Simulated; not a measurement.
Computed order of ionisation of bohrium. At each step one electron was removed from each of the four highest sub-shells of the ion before, moves of one valence electron (up to charge 6) and the configuration listed by NIST were tried, and the lowest configuration was kept. Code: a radial shooting solver on a logarithmic mesh with Libxc functionals. Model: Dirac Kohn-Sham, relativistic LDA (MacDonald-Vosko exchange, VWN5 correlation), spin-unpolarised, spherical densities, finite nucleus; Fermi nuclear charge, rms radius of each element as measured or else 0.836 A^(1/3) + 0.57 fm. Sub-shells are occupied by j as written (lower j first in brackets).

| species | lowest configuration found | NIST configuration | margin to the next tried (eV) | IE (eV) | NIST IE (eV) | kind |
|---|---|---|---|---|---|---|
| Bh28+ | [Xe] 4f14 5d10 5f(5/2: 1, 7/2: 0) | - | 7.538 | 720.28 | - |  |
| Bh29+ | [Xe] 4f14 5d10 | same | 176.98 | 933.87 | 934 | theory |
| Bh30+ | [Xe] 4f14 5d(3/2: 4, 5/2: 5) | same | 28.401 | 971.90 | 969 | theory |
| Bh31+ | [Xe] 4f14 5d(3/2: 4, 5/2: 4) | same | 28.901 | 1010.3 | 1008 | theory |
| Bh32+ | [Xe] 4f14 5d(3/2: 4, 5/2: 3) | same | 29.407 | 1049.0 | 1049 | theory |
| Bh33+ | [Xe] 4f14 5d(3/2: 4, 5/2: 2) | same | 29.918 | 1088.2 | 1088 | theory |
| Bh34+ | [Xe] 4f14 5d(3/2: 4, 5/2: 1) | same | 30.434 | 1127.6 | 1126 | theory |
| Bh35+ | [Xe] 4f14 5d(3/2: 4, 5/2: 0) | same | 30.955 | 1198.9 | 1197 | theory |
| Bh36+ | [Xe] 4f14 5d(3/2: 3, 5/2: 0) | same | 147.81 | 1240.1 | 1237 | theory |
| Bh37+ | [Xe] 4f14 5d(3/2: 2, 5/2: 0) | same | 148.29 | 1281.6 | 1280 | theory |
| Bh38+ | [Xe] 4f14 5d(3/2: 1, 5/2: 0) | same | 148.75 | 1323.4 | 1320 | theory |
| Bh39+ | [Xe] 4f14 | - | 149.18 | 1515.2 | - |  |

Reference values: NIST Atomic Spectra Database (exp. = measured, semi-emp. = semi-empirical, theory = theoretical value adopted there). Spin polarisation and multiplet splitting are left out, so open shells lie too high by an amount that depends on their filling.

Beside tabulated values, note that spin-unpolarised runs miss the spin-polarisation part of the exchange energy of open shells.

Cost: 13 timed runs behind this needed 0.14 to 0.19 s of wall time each (median 0.16 s), on one thread (processor not recorded).
